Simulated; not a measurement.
Results of a calculation; reference values are marked as such.
Species: Np I. Configuration: [Rn] 5f4 6d1 7s2 (the NIST ground configuration). Level of theory: Dirac Kohn-Sham, exchange-only PBE, spin-unpolarised, spherical densities, finite nucleus; open shells fill j = l - 1/2 first; Fermi nuclear charge, rms radius 5.7436 fm (a radial shooting solver on a logarithmic mesh with Libxc functionals).

X-ray form factor f0, the Fourier transform of the density (f0(0) = 93):

sin(theta)/lambda (1/angstrom)  f0 (electrons)
0.05                                    91.205
0.1                                     87.165
0.15                                    82.579
0.2                                     78.007
0.25                                    73.587
0.3                                     69.424
0.4                                     62.090
0.5                                     55.991
0.6                                     50.806
0.8                                     42.387
1                                       35.951
1.25                                    29.742
1.5                                     24.812
2                                       18.033

The calculation behind this needed 2.9 s on one thread (processor not recorded).
